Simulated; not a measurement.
Reaction (substitution at a C–B bond): `CB[SiH2]N` + `C[NH][GaH2]` → `C[N](C)[GaH2]` + `B[SiH2]N`

Calculated with an electronic-structure code (gas phase, PBE0-D4/def2-TZVP geometries, no zero-point term in ΔE). CBS: MP2 limit from def2 TZ/QZ plus the TZ coupled-cluster correction, frozen cores. Functionals use def2-TZVPP. For Ga outer-core shells are correlated without core-valence functions, which leaves a few kJ/mol of doubt a bond. Scalar relativity is left out up to krypton. One conformer a species, not always the lowest.

CCSD(T)/CBS gives +75.3 kJ/mol.

Problem. Another level gave +80.8 kJ/mol. Which?
A. RPA@PBE/def2-TZVPP
B. r2SCAN0-D4/def2-TZVPP
C. SCS-MP2/def2-TZVPP
D. B2PLYP/def2-TZVPP

Solution. B. r2SCAN0-D4 80.8, B2PLYP 76.4, SCS-MP2/def2-TZVPP 70.2, RPA@PBE/def2-TZVPP 65.2 kJ/mol.

Largest T1 diagnostic among the species: 0.015.

The D4 term adds −4.1 kJ/mol with B3LYP and −2.1 kJ/mol with PBE0; it sums over pairs of atoms, weighted by their polarisabilities, and B3LYP, whose exchange is more repulsive, gets the larger term. Leaving LDA and LC-ωPBE aside and taking each functional with its dispersion term where it has one, the values, not all of them listed here, spread over 8.0 kJ/mol, from BLYP-D4 to B97M-V. At CCSD(T), def2-SVP lies −10.4 kJ/mol from the extrapolated value and def2-TZVPP −3.4 kJ/mol.

B3LYP here is the variant with VWN-RPA as its local correlation; programs differ in this.

CCSD(T)/CBS has its own doubt, a few kJ/mol and more with outer-core shells, so smaller differences from it don't rank the levels.

Wall times of runs on species here (9 to 12 atoms): BLYP-D4/def2-TZVPP single point (4 runs), 1.3 to 2.8 s each; CCSD(T)/def2-SVP single point (4 runs), 1.5 to 8 s each; B97M-V/def2-TZVPP single point (4 runs), 6.5 to 14 s each; PBE0-D4/def2-TZVP vibrational analysis (4 runs), 68 s to 3.1 min each. They ran on 2 to 4 threads of Arm Neoverse V1 or Arm Neoverse V2. The hosts were shared, and the program was a development build.
